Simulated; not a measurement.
# Nudged elastic band run: Cl$_{3}$FH$_{4}$NOTa

Input:

```yaml
crystal:
  periodic: [false, false, false]
  atoms:
    - { symbol: Ta, position_ang: [-0.004299, 0.007281, -0.19317] }
    - { symbol: F, position_ang: [1.766165, 0.670828, -0.380929] }
    - { symbol: O, position_ang: [0.428697, -0.55208, 1.593815] }
    - { symbol: H, position_ang: [-0.08969, -1.093921, 2.214273] }
    - { symbol: Cl, position_ang: [-0.33582, 0.105461, -2.554618] }
    - { symbol: Cl, position_ang: [-1.102038, 1.986149, 0.299988] }
    - { symbol: Cl, position_ang: [-1.825345, -1.54141, -0.060681] }
    - { symbol: "N", position_ang: [1.194833, -1.93388, -0.821393] }
    - { symbol: H, position_ang: [0.62809, -2.784433, -0.696306] }
    - { symbol: H, position_ang: [1.44467, -1.877191, -1.819259] }
    - { symbol: H, position_ang: [2.063536, -2.040606, -0.278719] }
basis:
  gaussian: { orbitals: def2-SVP }
hamiltonian:
  xc: pbe
neb:
  order_check: false
  images: 7
  f_tol: 0.05
  max_iterations: 60
  final_atoms:
    - { symbol: Ta, position_ang: [-0.14802105, -0.07605293, -0.1906832] }
    - { symbol: F, position_ang: [1.65392335, 0.55723929, 0.01150976] }
    - { symbol: O, position_ang: [0.06663381, -0.75844626, 1.59390508] }
    - { symbol: H, position_ang: [0.78652796, -0.60773442, 2.23328861] }
    - { symbol: Cl, position_ang: [0.11303715, 0.3799829, -2.5214117] }
    - { symbol: Cl, position_ang: [-1.29913936, 1.8701074, 0.31676916] }
    - { symbol: Cl, position_ang: [-1.95061768, -1.5510437, -0.56244204] }
    - { symbol: "N", position_ang: [1.08446104, -1.99784959, -0.81252234] }
    - { symbol: H, position_ang: [0.80700728, -2.84286494, -0.29280422] }
    - { symbol: H, position_ang: [0.96432452, -2.18973968, -1.8179663] }
    - { symbol: H, position_ang: [2.09066199, -1.83740008, -0.6546418] }
  initial_path:
    images:
      - { positions_ang: [[-0.004299, 0.007281, -0.19317], [1.766165, 0.670828, -0.380929], [0.428697, -0.55208, 1.593815], [-0.08969, -1.093921, 2.214273], [-0.33582, 0.105461, -2.554618], [-1.102038, 1.986149, 0.299988], [-1.825345, -1.54141, -0.060681], [1.194833, -1.93388, -0.821393], [0.62809, -2.784433, -0.696306], [1.44467, -1.877191, -1.819259], [2.063536, -2.040606, -0.278719]] }
      - { positions_ang: [[0.00099163, 0.00532198, -0.13838426], [1.89862905, 0.49571344, -0.29288499], [0.33772329, -0.42478549, 1.70660125], [-0.1157571, -1.06140191, 2.25296899], [-0.26230363, 0.09190214, -2.5266606], [-1.12386362, 2.02799923, 0.24993947], [-1.68051374, -1.68684799, -0.04265113], [1.08064296, -1.95479329, -0.91197799], [0.6170059, -2.83214925, -0.71138822], [1.38430587, -1.89008884, -1.89746592], [2.0319384, -1.82467202, -0.38509559]] }
      - { positions_ang: [[0.00628226, 0.00336296, -0.08359852], [2.0310931, 0.32059887, -0.20484098], [0.24674957, -0.29749099, 1.8193875], [-0.1418242, -1.02888282, 2.29166498], [-0.18878725, 0.07834327, -2.4987032], [-1.14568924, 2.06984947, 0.19989093], [-1.53568248, -1.83228599, -0.02462126], [0.96645291, -1.97570657, -1.00256298], [0.6059218, -2.87986549, -0.72647044], [1.32394174, -1.90298667, -1.97567284], [2.0003408, -1.60873805, -0.49147219]] }
      - { positions_ang: [[0.01157289, 0.00140395, -0.02881278], [2.16355714, 0.14548431, -0.11679697], [0.15577586, -0.17019648, 1.93217375], [-0.1678913, -0.99636374, 2.33036096], [-0.11527088, 0.06478441, -2.4707458], [-1.16751486, 2.1116997, 0.1498424], [-1.39085123, -1.97772398, -0.00659139], [0.85226287, -1.99661986, -1.09314797], [0.5948377, -2.92758174, -0.74155266], [1.26357761, -1.91588451, -2.05387976], [1.9687432, -1.39280407, -0.59784878]] }
      - { positions_ang: [[0.01686352, -0.00055507, 0.02597296], [2.29602119, -0.02963025, -0.02875296], [0.06480214, -0.04290198, 2.04495999], [-0.1939584, -0.96384465, 2.36905695], [-0.04175451, 0.05122555, -2.4427884], [-1.18934048, 2.15354994, 0.09979386], [-1.24601997, -2.12316197, 0.01143848], [0.73807282, -2.01753315, -1.18373295], [0.5837536, -2.97529798, -0.75663488], [1.20321348, -1.92878234, -2.13208668], [1.9371456, -1.17687009, -0.70422538]] }
      - { positions_ang: [[-0.02435763, -0.01942954, -0.02819108], [2.13549673, 0.11708713, -0.01868728], [0.06526006, -0.22178805, 1.93219627], [0.05116319, -0.87481709, 2.33511487], [-0.00305659, 0.13341488, -2.46244423], [-1.2167902, 2.0826893, 0.15403769], [-1.4221694, -1.9801324, -0.13203165], [0.82466988, -2.01261226, -1.0909303], [0.63956702, -2.94218972, -0.64067721], [1.14349124, -1.99402168, -2.05355659], [1.9755247, -1.34200259, -0.69182949]] }
      - { positions_ang: [[-0.06557877, -0.038304, -0.08235512], [1.97497227, 0.26380452, -0.0086216], [0.06571798, -0.40067412, 1.81943254], [0.29628478, -0.78578953, 2.30117278], [0.03564132, 0.21560422, -2.48210005], [-1.24423992, 2.01182867, 0.20828151], [-1.59831882, -1.83710283, -0.27550178], [0.91126693, -2.00769137, -0.99812765], [0.69538044, -2.90908146, -0.52471955], [1.083769, -2.05926101, -1.97502649], [2.01390379, -1.50713509, -0.67943359]] }
      - { positions_ang: [[-0.10679991, -0.05717847, -0.13651916], [1.81444781, 0.41052191, 0.00144408], [0.06617589, -0.57956019, 1.70666881], [0.54140637, -0.69676198, 2.2672307], [0.07433924, 0.29779356, -2.50175588], [-1.27168964, 1.94096803, 0.26252534], [-1.77446825, -1.69407326, -0.41897191], [0.99786398, -2.00277048, -0.905325], [0.75119386, -2.8759732, -0.40876189], [1.02404676, -2.12450034, -1.89649639], [2.05228289, -1.67226758, -0.6670377]] }
      - { positions_ang: [[-0.14802105, -0.07605293, -0.1906832], [1.65392335, 0.55723929, 0.01150976], [0.06663381, -0.75844626, 1.59390508], [0.78652796, -0.60773442, 2.23328861], [0.11303715, 0.3799829, -2.5214117], [-1.29913936, 1.8701074, 0.31676916], [-1.95061768, -1.5510437, -0.56244204], [1.08446104, -1.99784959, -0.81252234], [0.80700728, -2.84286494, -0.29280422], [0.96432452, -2.18973968, -1.8179663], [2.09066199, -1.83740008, -0.6546418]] }
```

Run as:

```bash
$ dft run input.yaml --threads 4 --pin off --max-ram 5120MiB --backend cpu --events-out ev --progress --plain --runs-dir out
```

Output, in part (warnings, iteration lines, the closing report on the highest movable image, with atoms numbered from 0):

```
NEB end point (image 0): max|allowed force component| = 2.261e-2 eV/Å (the criterion of neb.relax_end_points is 1.000e-2)
NEB end point (image 8): max|allowed force component| = 2.369e-2 eV/Å (the criterion of neb.relax_end_points is 1.000e-2)
NEB iter   1: max|band force component| = 4.050e1 eV/Å  barrier→ = 7.4362 eV  barrier← = 7.4106 eV  Δτ_max = 0.2000 Å  (349 SCF iters)
NEB iter   2: max|band force component| = 4.036e0 eV/Å  barrier→ = 3.0462 eV  barrier← = 3.0206 eV  Δτ_max = 0.2000 Å  (261 SCF iters)
NEB iter   3: max|band force component| = 1.166e1 eV/Å  barrier→ = 1.9928 eV  barrier← = 1.9672 eV  Δτ_max = 0.1005 Å  (266 SCF iters)
NEB iter   4: max|band force component| = 1.597e0 eV/Å  barrier→ = 1.2320 eV  barrier← = 1.2064 eV  Δτ_max = 0.1936 Å  (256 SCF iters)
NEB iter   5: max|band force component| = 2.537e0 eV/Å  barrier→ = 0.7687 eV  barrier← = 0.7431 eV  Δτ_max = 0.0998 Å  (268 SCF iters)
NEB iter   6: max|band force component| = 8.645e-1 eV/Å  barrier→ = 0.4688 eV  barrier← = 0.4432 eV  Δτ_max = 0.2000 Å  (255 SCF iters)
NEB iter   7: max|band force component| = 7.813e-1 eV/Å  barrier→ = 0.1778 eV  barrier← = 0.1522 eV  Δτ_max = 0.1984 Å  (248 SCF iters)
NEB iter   8: max|band force component| = 6.432e-1 eV/Å  barrier→ = 0.0628 eV  barrier← = 0.0372 eV  Δτ_max = 0.1987 Å  (242 SCF iters)
NEB iter   9: max|band force component| = 9.953e-1 eV/Å  barrier→ = 0.0965 eV  barrier← = 0.0709 eV  Δτ_max = 0.1993 Å  (242 SCF iters)
NEB iter  10: max|band force component| = 1.351e0 eV/Å  barrier→ = 0.1632 eV  barrier← = 0.1376 eV  Δτ_max = 0.1666 Å  (244 SCF iters)
NEB iter  11: max|band force component| = 2.168e0 eV/Å  barrier→ = 0.2367 eV  barrier← = 0.2111 eV  Δτ_max = 0.1975 Å  (239 SCF iters)
NEB iter  12: max|band force component| = 2.062e0 eV/Å  barrier→ = 0.3235 eV  barrier← = 0.2979 eV  Δτ_max = 0.1996 Å  (240 SCF iters)
NEB iter  13: max|band force component| = 1.013e0 eV/Å  barrier→ = 0.2135 eV  barrier← = 0.1879 eV  Δτ_max = 0.2000 Å  (243 SCF iters)
NEB iter  14: max|band force component| = 6.227e-1 eV/Å  barrier→ = 0.0950 eV  barrier← = 0.0694 eV  Δτ_max = 0.1956 Å  (249 SCF iters)
NEB iter  15: max|band force component| = 3.080e-1 eV/Å  barrier→ = 0.0720 eV  barrier← = 0.0464 eV  CI = image 6  Δτ_max = 0.1958 Å  (226 SCF iters)
NEB iter  16: max|band force component| = 6.856e-1 eV/Å  barrier→ = 0.0594 eV  barrier← = 0.0338 eV  CI = image 5  Δτ_max = 0.1005 Å  (248 SCF iters)
NEB iter  17: max|band force component| = 1.927e-1 eV/Å  barrier→ = 0.0519 eV  barrier← = 0.0263 eV  CI = image 5  Δτ_max = 0.1971 Å  (221 SCF iters)
NEB iter  18: max|band force component| = 2.354e-1 eV/Å  barrier→ = 0.0476 eV  barrier← = 0.0220 eV  CI = image 5  Δτ_max = 0.1002 Å  (229 SCF iters)
NEB iter  19: max|band force component| = 2.286e-1 eV/Å  barrier→ = 0.0471 eV  barrier← = 0.0215 eV  CI = image 5  Δτ_max = 0.1001 Å  (219 SCF iters)
NEB iter  20: max|band force component| = 1.186e-1 eV/Å  barrier→ = 0.0466 eV  barrier← = 0.0210 eV  CI = image 5  Δτ_max = 0.1002 Å  (222 SCF iters)
NEB iter  21: max|band force component| = 9.814e-2 eV/Å  barrier→ = 0.0464 eV  barrier← = 0.0208 eV  CI = image 5  Δτ_max = 0.0384 Å  (226 SCF iters)
NEB iter  22: max|band force component| = 5.807e-2 eV/Å  barrier→ = 0.0462 eV  barrier← = 0.0206 eV  CI = image 5  Δτ_max = 0.0996 Å  (229 SCF iters)
NEB iter  23: max|band force component| = 6.877e-2 eV/Å  barrier→ = 0.0460 eV  barrier← = 0.0204 eV  CI = image 5  Δτ_max = 0.0499 Å  (224 SCF iters)
NEB iter  24: max|band force component| = 2.201e-2 eV/Å  barrier→ = 0.0458 eV  barrier← = 0.0202 eV  CI = image 5  Δτ_max = 0.0000 Å  (474 SCF iters)
Total energy: -45410.71311224 eV, -1668.8129263879 hartree
Atom 0 at    -0.092277    -0.028853    -0.178714 Å, force     0.009302     0.009014    -0.009809 eV/Å
Atom 1 at     1.712689     0.606161    -0.237931 Å, force    -0.003277    -0.002116     0.006775 eV/Å
Atom 2 at     0.204539    -0.608148     1.595999 Å, force     0.007034    -0.006069    -0.001607 eV/Å
Atom 3 at     0.600103    -0.951123     2.410338 Å, force    -0.001555     0.005322     0.002995 eV/Å
Atom 4 at    -0.103575     0.285108    -2.548030 Å, force    -0.005398    -0.000630     0.004420 eV/Å
Atom 5 at    -1.207732     1.942808     0.308036 Å, force    -0.001425    -0.000159    -0.000413 eV/Å
Atom 6 at    -1.923221    -1.530233    -0.396127 Å, force    -0.001471    -0.001639    -0.005137 eV/Å
Atom 7 at     1.105512    -1.973528    -0.815169 Å, force     0.007881    -0.002621    -0.018162 eV/Å
Atom 8 at     0.623368    -2.847056    -0.561977 Å, force     0.008599     0.000527     0.004475 eV/Å
Atom 9 at     1.188624    -1.954616    -1.843233 Å, force    -0.002559     0.003395     0.022028 eV/Å
Atom 10 at     2.060770    -1.994323    -0.430192 Å, force    -0.017130    -0.005023    -0.005566 eV/Å
Dipole moment:     0.775777    -1.040726     0.467819 e Å
```

It converged. A vibrational analysis at the climbing image gives one clearly imaginary mode, 167i cm⁻¹: a first-order saddle point.

Final band:

```tsv
image	path coordinate (Å)	energy (kJ/mol)
0	0.00	0.0
1	0.22	0.2
2	0.45	1.3
3	0.67	2.8
4	0.90	4.0
5	1.12	4.4
6	1.45	3.5
7	1.77	2.5
8	2.09	2.5
```

Time of the run: 7.5 min on 4 threads of Arm Neoverse V2 (shared host), peak memory 0.25 GiB.
